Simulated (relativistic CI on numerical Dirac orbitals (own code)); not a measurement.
Og¹¹⁵⁺: sensitivity of the levels to the model

Base calculation: Dirac-Coulomb-Breit CI, orbitals from a KLI potential per configuration, model QED, unscaled Slater integrals.

Configuration list (outside the closed core 1s2): 2s, 2p, 3s, 3p, 3d, 4s, 4p, 4d, 4f, 5s, 5p, 5d, 5f, 5g. Levels of other configurations are missing.

Variants: (1) configuration mixing switched off; (2) QED terms removed. Shifts of the energy above 2s 2S_1/2, in eV, for the lowest level and the first level of each name with at least 55 % of one term (blank where a level changes its place among those of its configuration and J or its character, or is not in the variant):

| Level | Base | Δ(1) | Δ(2) |
| --- | --- | --- | --- |
| 2s 2S_1/2 | 0.0 | 0.0 | 0.0 |
| 2p 2P°_1/2 | 135.1 | +1.1 | +76.6 |
| 2p 2P°_3/2 | 16032.0 | -0.5 | +96.8 |
| 3s 2S_1/2 | 37601.9 | -0.8 | +95.4 |
| 3p 2P°_1/2 | 37610.7 | -1.1 | +119.3 |
| 3d 2D_3/2 | 42355.7 | -0.6 | +131.0 |
| 3p 2P°_3/2 | 42356.1 | -0.6 | +121.5 |
| 3d 2D_5/2 | 43282.1 | -0.6 | +129.7 |
| 4s 2S_1/2 | 49943.1 | -0.8 | +117.4 |
| 4p 2P°_1/2 | 49943.5 | -1.2 | +127.1 |
| 4p 2P°_3/2 | 51892.9 | -0.6 | +127.6 |
| 4d 2D_3/2 | 51893.4 | -0.6 | +131.4 |
| 4f 2F°_5/2 | 52289.2 | -0.6 | +132.2 |
| 4d 2D_5/2 | 52290.3 | -0.6 | +130.8 |

At this charge energies of transitions that change n are usually good to better than 1 %, and those within a shell (Δn = 0) to a few per cent.

Ionisation energy from the two ground configurations alone: base 64043.4 eV; QED terms removed 64175.9 eV.

Time and hardware: 3 timed runs behind this took 0.18 to 0.78 s of wall time each, on one thread (processor not recorded).
